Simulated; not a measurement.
Reaction (ligand exchange at the Si–N bond): `[SiH3]NC(Cl)=[Se]` + `[OH][Mg][O][SiH3]` → `[SiH3][O][Mg][O][SiH3]` + `NC(Cl)=[Se]`

Gas-phase electronic energies from the program, PBE0-D4/def2-TZVP geometries. CCSD(T)/CBS adds triple-zeta CCSD(T) − MP2 to the extrapolated MP2 energy (def2 sets, frozen cores). DFT in def2-TZVPP. HSE06 is defined as in plane-wave codes. For Mg, Se outer-core shells are correlated without core-valence functions, which leaves a few kJ/mol of doubt a bond. Scalar relativity is left out up to krypton. One conformer a species, not always the lowest.

```
             level  ΔE (kJ/mol)  difference from CCSD(T)/CBS
        r2SCANh-D4        -76.2                         -0.4
        r2SCAN0-D4        -77.2                         -1.4
      CAM-B3LYP-D4        -76.9                         -1.1
            B2PLYP        -77.6                         -1.8
            revPBE        -74.0                          1.8
              BLYP        -78.8                         -3.0
            r2SCAN        -76.7                         -0.9
             HSE06        -75.2                          0.6
         CAM-B3LYP        -81.4                         -5.6
RPA@PBE/def2-TZVPP        -75.2                          0.6
       HF/def2-SVP        -90.4                        -14.6
      MP2/def2-SVP        -70.2                          5.6
     CCSD/def2-SVP        -74.8                          1.0
    MP2/def2-TZVPP        -69.8                          6.0
    MP2/def2-QZVPP        -71.7                          4.1
      HF/CBS(def2)        -98.0                        -22.2
       CCSD(T)/CBS        -75.8                            0
```

Largest T1 diagnostic among the species: 0.016.

From BLYP to BHLYP (50 % exact exchange), in def2-TZVPP and without D4, ΔE moves by −6.8 kJ/mol. In def2-TZVPP, CCSD(T) changes the Hartree–Fock value by +22.3 kJ/mol (the triples alone add +3.6 kJ/mol) and MP2 changes it by +26.1 kJ/mol. Leaving LDA and LC-ωPBE aside and taking each functional with its dispersion term where it has one, the values, not all of them listed here, spread over 16.5 kJ/mol, from B97M-V to revPBE-D4. LDA lies +5.5 kJ/mol from PBE without D4.

CCSD(T)/CBS has its own doubt, a few kJ/mol and more with outer-core shells, so smaller differences from it don't rank the levels.

Wall times of runs on species here (6 to 11 atoms): revPBE-D4/def2-TZVPP single point (4 runs), 1.2 to 2.3 s each; PBE0-D4/def2-TZVPP single point (4 runs), 1.6 to 5.5 s each; B3LYP-D4/def2-TZVPP single point (4 runs), 2.4 to 8 s each; CCSD(T)/def2-SVP single point (4 runs), 2.2 to 8 s each; MP2/def2-QZVPP single point (4 runs), 9 to 34 s each; CCSD(T)/def2-TZVPP single point (4 runs), 52 s to 4.8 min each. They ran on 2 to 4 threads of various AMD EPYC and Arm Neoverse processors (where recorded). Some hosts were shared, and the program was a development build.
